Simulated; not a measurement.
Computed with an electronic-structure code on PBE0-D4/def2-TZVP structures; ΔE is electronic, products minus reactants. CCSD(T)/CBS adds triple-zeta CCSD(T) − MP2 to the extrapolated MP2 energy (def2 sets, frozen cores). This one scheme is used for every species. DFT in def2-TZVPP. B3LYP here is the variant with VWN-RPA as its local correlation; programs differ in this. One conformer a species, not always the lowest.

Reaction (ligand exchange at the Si–O bond): `CO[SiH2][SiH3]` + `OBF` → `FBO[SiH2][SiH3]` + CH₃OH

`CO[SiH2][SiH3]`:

Cartesian coordinates in Å:
```
C -0.253 -1.346 -1.837
O -0.532 -0.601 -0.673
Si 0.632 0.245 0.129
Si -0.404 1.269 1.957
H -1.180 -1.811 -2.176
H 0.481 -2.136 -1.639
H 0.130 -0.705 -2.640
H 1.729 -0.668 0.570
H 1.258 1.257 -0.775
H 0.611 2.049 2.719
H -0.999 0.250 2.862
H -1.474 2.196 1.503
```

`OBF`:

Z-matrix (Å, degrees):
```
B
O 1 1.344
F 1 1.332 2 120.3
H 1 1.192 2 120.1 3 -180.0
H 2 0.963 1 113.4 3 -0.0
```

`FBO[SiH2][SiH3]`:

Cartesian coordinates in Å:
```
F 0.569 -0.581 -1.993
B -0.448 -1.364 -1.628
O -1.007 -1.220 -0.421
Si -0.763 -0.234 0.903
Si 0.979 1.307 0.612
H -0.839 -2.184 -2.402
H -0.485 -1.132 2.054
H -2.050 0.466 1.150
H 0.696 2.218 -0.526
H 2.272 0.611 0.390
H 1.076 2.114 1.861
```

CH₃OH:

Z-matrix (Å, degrees):
```
C
O 1 1.409
H 1 1.097 2 112.4
H 1 1.090 2 107.0 3 -118.5
H 1 1.097 2 112.4 3 123.0
H 2 0.959 1 108.5 3 -61.6
```

```csv
level,ΔE (kJ/mol)
B2PLYP,4.7
B3LYP,4.6
```

Question: What does CCSD(T)/CBS give? (Estimate.)

Answer: the program gave: +2.1 kJ/mol. The listed levels differ from it by 2.6, 2.5 kJ/mol.

Largest T1 diagnostic among the species: 0.013.

CCSD(T)/CBS has its own doubt, a few kJ/mol and more with outer-core shells, so smaller differences from it don't rank the levels.

Wall times of runs on species here (5 to 12 atoms): PBE0-D4/def2-TZVPP single point (4 runs), 1.2 to 3.6 s each; PBE0-D4/def2-TZVP relaxation (4 runs), 6 to 28 s each; PBE0-D4/def2-TZVP vibrational analysis (3 runs), 29 s to 2.9 min each; CCSD(T)/def2-TZVPP single point (4 runs), 6.5 s to 2.5 min each. They ran on 2 to 4 threads of Arm Neoverse V1 (where recorded). Some hosts were shared, and the program was a development build.
